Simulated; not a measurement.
All-electron atom: P in [Ne] 3s2 3p3. Calculated with a radial shooting solver on a logarithmic mesh with Libxc functionals: non-relativistic Kohn-Sham, HCTH/407, spin-unpolarised, spherical densities, point nucleus.

Local quantities along the radius. ELF = 1/(1 + alpha^2) is the electron localisation function; alpha = (tau - tau_W)/tau_unif compares the Pauli kinetic energy density with that of the uniform gas; r v_xc is r times the local exchange-correlation potential (hartree bohr).

| r (bohr) | ELF | alpha | r v_xc |
|---|---|---|---|
| 0.004883 | 1.000 | 0.009753 | -0.05498 |
| 0.006257 | 1.000 | 0.01031 | -0.07244 |
| 0.008018 | 1.000 | 0.01107 | -0.09414 |
| 0.01027 | 1.000 | 0.01213 | -0.1208 |
| 0.01317 | 1.000 | 0.01364 | -0.1533 |
| 0.01687 | 1.000 | 0.01587 | -0.1923 |
| 0.02162 | 1.000 | 0.01928 | -0.2380 |
| 0.02771 | 0.999 | 0.02476 | -0.2901 |
| 0.03551 | 0.999 | 0.03417 | -0.3475 |
| 0.0455 | 0.997 | 0.05165 | -0.4073 |
| 0.05831 | 0.992 | 0.08744 | -0.4647 |
| 0.07472 | 0.972 | 0.1694 | -0.5118 |
| 0.09575 | 0.876 | 0.3758 | -0.5356 |
| 0.1227 | 0.559 | 0.8879 | -0.5220 |
| 0.1572 | 0.256 | 1.707 | -0.4970 |
| 0.2015 | 0.247 | 1.745 | -0.5694 |
| 0.2582 | 0.505 | 0.9898 | -0.6988 |
| 0.3309 | 0.769 | 0.5474 | -0.8272 |
| 0.424 | 0.860 | 0.4040 | -0.9021 |
| 0.5433 | 0.848 | 0.4233 | -0.9050 |
| 0.7018 | 0.623 | 0.7772 | -0.7907 |
| 0.8994 | 0.137 | 2.514 | -0.5653 |
| 1.153 | 0.116 | 2.763 | -0.5735 |
| 1.477 | 0.632 | 0.7630 | -0.8377 |
| 1.893 | 0.844 | 0.4299 | -0.8641 |
| 2.425 | 0.797 | 0.5048 | -0.8427 |
| 3.108 | 0.599 | 0.8188 | -0.6391 |
| 3.983 | 0.285 | 1.584 | -0.5377 |
| 5.104 | 0.082 | 3.336 | -0.6610 |
| 6.54 | 0.012 | 9.184 | -0.3157 |
| 8.381 | 0.001 | 38.72 | -0.03749 |

On this mesh the ELF has minima near r = 0.18, 1.0 bohr, which separate the shells, and maxima near 0.48 (0.87), 1.9 (0.84).

Time and hardware: the run behind this took 0.09 s on one thread (processor not recorded).
